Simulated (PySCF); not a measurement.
Peak assignment

Mapped SMILES: `[CH2:1]=[CH:2][SiH2:3][Si@@:4]([CH3:5])([PH2:6])[CH:7]=[O:8]` (H(Xn): hydrogen on atom n). Ha(C1) is cis to Si3; Ha(Si3) is pro-R; Hb(Si3) is pro-S; Hb(C1) is trans to Si3.

[PySCF 2.14: coordinates at the GFN2-xTB level; NMR shieldings at PBE0/pcSseg-1/GIAO; non-relativistic; in vacuum; averaged over atoms made equivalent by symmetry, fast rotation or ring inversion; one computed conformer]

Chemical shifts δ = σref − σ; TMS for ¹³C and ¹H, all at this level.

(1) Assign these signals to the numbered atoms. ¹³C{¹H} NMR (computed): δ 250.7, 144.0, 138.0, -2.9.

(2) Assign these signals to the numbered atoms. ¹H NMR (400 MHz, computed): δ 12.35 (m, 1H), 6.43 (m, 1H), 6.30 (m, 1H), 6.21 (m, 1H), 4.36 (m, 1H), 4.32 (m, 1H), 0.95 (m, 2H), 0.54 (m, 3H).

Results:

(1) 
| δ (ppm) | atoms | environment | reason |
| --- | --- | --- | --- |
| 250.7 | C7 | carbonyl carbon | – |
| 144.0 | C1 | terminal =CH2 carbon | as expected for a trigonal carbon in a double bond |
| 138.0 | C2 | alkene CH | the olefinic region |
| -2.9 | C5 | methyl carbon bonded to Si | an electropositive neighbour leaves it electron-rich and shielded |

(2) 
| δ (ppm) | atoms | environment | reason |
| --- | --- | --- | --- |
| 12.35 | H(C7) | hydrogen on a carbonyl carbon | – |
| 6.43 | Hb(C1) | hydrogen on a terminal =CH2 carbon | olefinic region |
| 6.30 | H(C2) | hydrogen on an alkene CH | attached to an sp2 carbon and in the plane of the double bond |
| 6.21 | Ha(C1) | hydrogen on a terminal =CH2 carbon | attached to an sp2 carbon and in the plane of the double bond |
| 4.36 | Ha(Si3) | hydrogen on a silicon bonded to C, Si | – |
| 4.32 | Hb(Si3) | hydrogen on a silicon bonded to C, Si | – |
| 0.95 | H(P6) | hydrogen on a phosphorus bonded to Si | – |
| 0.54 | H(C5) | hydrogen on a methyl carbon bonded to Si | an electropositive neighbour shields it, as in TMS itself |

H(C2) and Ha(C1); Ha(Si3) and Hb(Si3) lie closer than the usual error of such a calculation, so a measured spectrum could show them in the other order.

Splittings by ³¹P in the carbon and heteronuclear signals aren't shown, as no couplings were computed. Shifts are as computed. Against solution values, carbons near 30 ppm lie about +3 ppm off and those near 130 ppm about +5 ppm. Of 1211 compounds with measured shifts, 218 miss one by over three times the rms of a fit or turn the order of signals round; such compounds aren't used in these exercises. Multiplicities follow the n + 1 count of equivalent neighbours, as no J values were calculated; m marks all less simple cases, F and P coupling included.

The PBE0/pcSseg-1 NMR shielding run behind this (19 atoms in its input) took 90 s on one thread of Arm Neoverse N1, with a peak memory of 0.94 GiB. The host was shared, so the time is rough.
